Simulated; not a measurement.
Ra37+, configuration [Kr] 4d10 4f5 (the NIST ground configuration). Method: non-relativistic Kohn-Sham, LB94 model potential, spin-polarised, spherical densities, point nucleus; open shells are filled with parallel spins first (spin-orbit coupling, left out, can overturn this in heavy ions); relativity is left out, which matters for an element this heavy; computed with a radial shooting solver on a logarithmic mesh with Libxc functionals.

Normalised radial functions P(r) = r R(r), r in bohr:

```
   r/bohr * 4p up, o 4f up (the largest magnitude, 1.83, reaches the edge; | marks zero, & curves that meet)
 0.001905                             &
 0.002731                             &
 0.003946                             o*
 0.005656                             o*
 0.008106                             o  *
  0.01171                             o   *
  0.01679                             o      *
  0.02406                             o         *
  0.03477                             o           *
  0.04983                             |o       *
  0.07142                            *|  o
   0.1032               *             |       o
   0.1479             *               |               o
    0.212                             |   *                    o
   0.3063                             |                          &
   0.4391                             |                  o    *
   0.6293                             |       o*
   0.9093                             |&
```

4p up: eigenvalue -2101.3 eV, 2 radial nodes at r = 0.0698, 0.200 bohr, <r> = 0.366 bohr, 90 % of the charge inside 0.523 bohr. 4f up: eigenvalue -1605.1 eV, 0 radial nodes, <r> = 0.330 bohr, 90 % of the charge inside 0.497 bohr.

The calculation behind this needed 0.26 s (wall time) on one thread (processor not recorded).
